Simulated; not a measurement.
Results at the PBE0-D4/def2-TZVP geometry: HOMO energy (PBE/def2-TZVPP) -5.33 eV; HOMO–LUMO gap (PBE0/def2-TZVPP) 6.50 eV; zero-point energy (PBE0-D4/def2-TZVP) 204.1 kJ/mol.

Each molecule was computed in one conformer, which needn't be the lowest.

Question: Which molecule gave them?
A. `C[SiH]([GeH3])C#N`
B. `[GeH3][NH]C1=C[SiH2]1`
C. `NB1OCO1`
D. `FC[SiH2]S`

Answer: B. The others give `FC[SiH2]S`: -6.28, 7.68, 148.3; `NB1OCO1`: -6.23, 8.65, 178.0; `C[SiH]([GeH3])C#N`: -7.32, 7.76, 204.0.

Wall-clock times of runs on species here: PBE0-D4/def2-TZVP vibrational analysis (4 runs), 1.8 to 5.5 min each. They ran on 2 to 4 threads of Arm Neoverse V2 (where recorded). Some shared hosts; development build.
